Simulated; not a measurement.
Input (CAM-B3LYP/def2-TZVPD):

Input:
```yaml
crystal:
  periodic: [false, false, false]
  atoms:
    - {symbol: Rb, position_ang: [-0.00000000, -0.00000000, -2.05688587]}
    - {symbol: I, position_ang: [0.00000000, 0.00000000, 1.43593919]}
basis:
  gaussian:
    orbitals: def2-TZVPD
hamiltonian:
  xc: {name: CAM-B3LYP}
total_charge: -1
magnetization: {spin_polarized: true, initial_magnetization: 1}
output: {forces: true}
```

Output:

```
WARN dft: RAYON_NUM_THREADS=1 ignored (pool sized by the plan → 1); use --threads N
Functional definition: CAM-B3LYP
integrals: 0.03 GiB planned
767 factors; their error is unknown
integrals: 0.07 GiB planned
310 factors; integrals over basis functions are off by at most 4.0e-5 eV
mean field: 0.45 GiB planned
mean field evaluation 1: about -8758.4011 eV, gradient 1.1e1 eV
mean field evaluation 2: about -8758.7501 eV, gradient 1.0e1 eV
mean field evaluation 4: about -8759.1002 eV, gradient 2.7e-1 eV
mean field evaluation 8: about -8759.2886 eV, gradient 3.5e-1 eV
mean field evaluation 16: about -8759.2890 eV, gradient 2.0e-4 eV
mean field -8759.28901023 eV, -321.8979338667 hartree, gradient 2.8e-5 eV, S^2 0.750122; 3 other end points of the search recorded, 0 dependent functions left out
the calculation of the forces begins
reference -8759.28909767 eV, -321.8979370800 hartree; 18, 17 occupied and 74, 75 virtual orbitals, 767 factors
Total energy: -8759.28909767 eV, -321.8979370800 hartree
Atom 0 at    -0.000000    -0.000000    -2.056886 Å, force    -0.000000     0.000000     0.031482 eV/Å
Atom 1 at     0.000000     0.000000     1.435939 Å, force     0.000000    -0.000000    -0.031482 eV/Å
Dipole moment:     0.000000    -0.000000     0.639326 e Å
```
